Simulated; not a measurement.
# Reading a saddle point

A first-order saddle point of C2H6Cl2OSn, closed shell, PBE0-D4/def2-TZVP, with one imaginary mode of 673i cm⁻¹:

```tsv
atom	x (Å)	y (Å)	z (Å)
Sn1	-0.8888	1.1962	0.2318
O2	0.8300	-0.0592	-0.1907
C3	1.4620	-1.0456	0.6092
C4	-1.3916	0.1061	-1.4629
H5	0.0998	-0.3777	-0.9540
Cl6	-1.2967	0.5049	2.4140
Cl7	0.1365	3.2578	0.4617
H8	1.9840	-0.5491	1.4271
H9	2.1877	-1.5877	0.0008
H10	0.7359	-1.7479	1.0274
H11	-1.5618	0.7725	-2.3118
H12	-2.2969	-0.4704	-1.2528
```

Basis: def2-TZVPP and def2-QZVPP; cores frozen in the correlated methods. Filled d shells of the heavier atoms are correlated. Core potentials replace the inner electrons of the atoms past krypton. The def2 sets are not built for correlating such inner shells, so the correlated values are less sure here. Extrapolation: Hartree–Fock as exp(−7.88 √X), correlation as X^−2.97.

Which contacts change along the imaginary mode, and what lies on either side? (A judgement: the text doesn't fix the answer.)

By the calculation: The step is C₂H₆Cl₂OSn ([CH3][O][Sn]([CH3])([Cl])[Cl]) → CH₂Cl₂Sn ([CH2][Sn]([Cl])[Cl]) + CH₄O ([CH3][OH]) (still joined by a long Sn–O bond), with the molecules in contact on both sides. Shortening one way: O2–H5; lengthening the same way: Sn1–O2, C4–H5.
```json
{"pair": "O2–H5", "one side (Å)": "3.22", "saddle (Å)": "1.10", "other side (Å)": "0.98"}
{"pair": "Sn1–O2", "one side (Å)": "1.94", "saddle (Å)": "2.17", "other side (Å)": "2.28"}
{"pair": "C4–H5", "one side (Å)": "1.09", "saddle (Å)": "1.65", "other side (Å)": "2.38"}
```

Which side is lower, and how far does the saddle lie above each? (Judge from chemistry; the value comes from the calculation.)

The calculation gives: The side with Sn1–O2, C4–H5 short is lower by 2.290 eV; the saddle lies 2.469 eV above it and 0.179 eV above the other (CCSD(T) at an estimated basis limit (MP2 extrapolated from triple and quadruple zeta, plus CCSD(T) − MP2 in triple zeta); electronic energies).

No T1 diagnostic of these runs exceeds 0.014. The restricted Hartree–Fock reference is unstable towards an unrestricted one at one or more of these structures. The start structure is not quite a true minimum (one mode of 33i cm⁻¹).

Labels in which every atom is bracketed show which atoms are joined, not bond orders.

For scale, one of the runs: CCSD(T)/def2-TZVPP, 311 basis functions, launched by `dft run in.yaml --threads 2 --pin off --events-out ev --progress --plain --max-ram 32768MiB --backend cuda --devices 0, --max-vram 18GiB`. Time: 25 s of wall clock on 2 CPU threads of an AMD EPYC 7R13 and a share of one NVIDIA H100; the host was shared. Peak host memory: 0.93 GiB.
